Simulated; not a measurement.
Ti+, 21 electrons, occupied as [Ne] 3s2 3p4 3d2 4s1 4d2 (not the ground configuration). Method: scalar-relativistic Kohn-Sham, LDA (Slater exchange, Perdew-Wang correlation), spin-unpolarised, spherical densities, point nucleus; computed with a radial shooting solver on a logarithmic mesh with Libxc functionals.

Radial electron density D(r) = 4 pi r^2 rho(r):

r (bohr)  D(r) (e/bohr)
0.004033          1.304
0.005379          2.171
0.007175          3.542
0.009569          5.630
0.01266           8.545
0.01689           12.54
0.02252           17.32
0.0298            21.97
0.03975           25.37
0.05301           25.89
0.07071           23.28
0.09355           20.02
0.1248            19.83
0.1664            24.09
0.2202            27.73
0.2937            24.33
0.3917            14.85
0.5225            8.404
0.6913            8.526
0.922             8.960
1.23              5.790
1.627             2.449
2.17              1.120
2.894            0.8737
3.86             0.6898
5.108            0.4142
6.813            0.1417
9.086           0.02094
12.02          0.001138

D(r) has 3 maxima, at r = 0.0482, 0.227, 0.838 bohr, and minima at 0.110, 0.584 bohr, inside which lie 2.14, 10.56 electrons.

The calculation behind this took 0.08 s of wall time on one thread (processor not recorded).
